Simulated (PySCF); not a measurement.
Positional isomers: furan fluoro+boryl. All species are isolated molecules in the gas phase. One relaxed conformer stands for each flexible species; it need not be the lowest. Strings in code marks are SMILES.

The four lowest singlet excitations (Tamm–Dancoff). Level of theory: PBE-D3(BJ)/def2-TZVP // B3LYP-D3(BJ)/def2-SVP (PySCF 2.14.0). Excitations are Tamm–Dancoff values on a coarser integration grid. The basis has no diffuse functions, so Rydberg states are missing or too high.

```json
[
 {"state": "S1", "energy (eV)": "4.52", "wavelength (nm)": "274", "oscillator strength": "0.203"},
 {"state": "S2", "energy (eV)": "5.05", "wavelength (nm)": "246", "oscillator strength": "0.000"},
 {"state": "S3", "energy (eV)": "5.32", "wavelength (nm)": "233", "oscillator strength": "0.365"},
 {"state": "S4", "energy (eV)": "5.59", "wavelength (nm)": "222", "oscillator strength": "0.001"}
]
```

### Question
Identify which member gives these states.
A) `Bc1ccc(F)o1`
B) `Bc1coc(F)c1`
C) `Bc1ccoc1F`
D) `Bc1cc(F)co1`

### Answer
D, `Bc1cc(F)co1`
